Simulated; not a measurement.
Species: Am II. Configuration: [Xe] 4f14 5d10 5f7 6s1.5 6p6 7s1 6d0.5 (fractional occupations, a model configuration).

All-electron calculation, Dirac Kohn-Sham, B86b exchange with PBE correlation, spin-unpolarised, spherical densities, point nucleus; open shells fill j = l - 1/2 first. Program: a radial shooting solver on a logarithmic mesh with Libxc functionals.

Energy parts (hartree):
total: -30521.7597
kinetic: 38181.3339
electron-nucleus: -79498.8036
Hartree: 11305.9501
exchange-correlation: -510.2402

Orbitals (lengths in bohr, moments of r in powers of bohr; <r^-3> diverges for s and p1/2):
orbital  occ.  eigenvalue (hartree)  <r^-3>   <1/r>
1s1/2       2             -4606.655       -   130.7
2s1/2       2             -871.0614       -   33.25
2p1/2       2             -840.4625       -   33.10
2p3/2       4             -675.0995   39730   23.65
3s1/2       2             -222.2902       -   12.04
3p1/2       2             -208.4449       -   11.92
3p3/2       4             -170.0155    9995   9.417
3d3/2       4             -148.5043    1785   9.320
3d5/2       6             -140.8598    1347   8.834
4s1/2       2             -57.86383       -   5.160
4p1/2       2             -51.57786       -   5.042
4p3/2       4             -41.39737    2685   4.184
4d3/2       4             -31.51656   452.9   4.007
4d5/2       6             -29.66647   332.3   3.836
4f5/2       6             -16.66250   83.69   3.581
4f7/2       8             -16.16716   77.99   3.517
5s1/2       2             -13.18965       -   2.310
5p1/2       2             -10.69528       -   2.195
5p3/2       4              -8.19631   655.7   1.873
5d3/2       4              -4.56673   92.70   1.651
5d5/2       6              -4.19531   66.90   1.585
5f5/2       6              -0.38948   7.775   1.037
5f7/2       1              -0.34618   6.971   1.004
6s1/2     1.5              -2.13688       -  0.9661
6p1/2       2              -1.41344       -  0.8529
6p3/2       4              -1.01844   97.52  0.7143
6d3/2     0.5              -0.28199   5.832  0.4473
6d5/2       0              -0.25964   3.918  0.4211
7s1/2       1              -0.34547       -  0.3433
7p1/2       0              -0.22147       -  0.2748
7p3/2       0              -0.18452   9.574  0.2392

The highest occupied level is 6d3/2 at -7.673 eV. The density falls to 0.001 e/bohr^3 at r = 4.61 bohr. Summed over all electrons, <r^2> = 74.67 bohr^2, which gives a Langevin (diamagnetic) susceptibility term of -59.1 x 10^-6 cm^3/mol.

Timing: the calculation behind this took 0.35 s of wall time on one thread (processor not recorded).
